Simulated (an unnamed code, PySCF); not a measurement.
Gas-phase reaction R1 + R2 → P1, each structure at its B3LYP-D3(BJ)/def2-SVP stationary point, reached from a drawn start (curvature not checked).
P1, CH3F3O4S (SMILES O.O=S(=O)(O)C(F)(F)F) (charge 0, multiplicity 1):
```json
[
 {"atom": "H", "x (Å)": "1.2316", "y (Å)": "-0.3554", "z (Å)": "-0.9154"},
 {"atom": "O", "x (Å)": "0.8434", "y (Å)": "0.5611", "z (Å)": "-1.1502"},
 {"atom": "S", "x (Å)": "0.1639", "y (Å)": "1.1470", "z (Å)": "0.1596"},
 {"atom": "O", "x (Å)": "0.7801", "y (Å)": "0.5479", "z (Å)": "1.3466"},
 {"atom": "O", "x (Å)": "-0.0264", "y (Å)": "2.5712", "z (Å)": "0.0152"},
 {"atom": "C", "x (Å)": "-1.5154", "y (Å)": "0.3337", "z (Å)": "0.0277"},
 {"atom": "F", "x (Å)": "-2.2343", "y (Å)": "0.6261", "z (Å)": "1.1000"},
 {"atom": "F", "x (Å)": "-2.1474", "y (Å)": "0.7371", "z (Å)": "-1.0610"},
 {"atom": "F", "x (Å)": "-1.3424", "y (Å)": "-0.9957", "z (Å)": "-0.0333"},
 {"atom": "O", "x (Å)": "1.6631", "y (Å)": "-1.6590", "z (Å)": "-0.1345"},
 {"atom": "H", "x (Å)": "0.9225", "y (Å)": "-2.2826", "z (Å)": "-0.0975"},
 {"atom": "H", "x (Å)": "1.6614", "y (Å)": "-1.2315", "z (Å)": "0.7430"}
]
```
R1: CHF3O3S (SMILES O=S(=O)(O)C(F)(F)F), charge 0, multiplicity 1.
R2, H2O (SMILES O) (charge 0, multiplicity 1, Z-matrix in Å and degrees):
```
O
H 1 0.9667
H 1 0.9667 2 103.09
```

P less R. No zero-point or thermal terms. One arrangement of each flexible species, with no search for the lowest. No counterpoise correction.

The values were computed with the unnamed code with Gaussian orbitals; PySCF for the D3/D4 terms. Each number belongs to the level named beside it.

### Question
Give the reaction energy at the level PBE-D3(BJ)/def2-TZVPPD.

### Answer
-56 kJ/mol

### Question
Estimate the reaction energy that r2SCAN-D4/def2-TZVPPD returns for this input.

### Answer
-58 kJ/mol

### Question
Estimate the reaction energy that PBE/def2-TZVPPD returns for this input.

### Answer
-49 kJ/mol
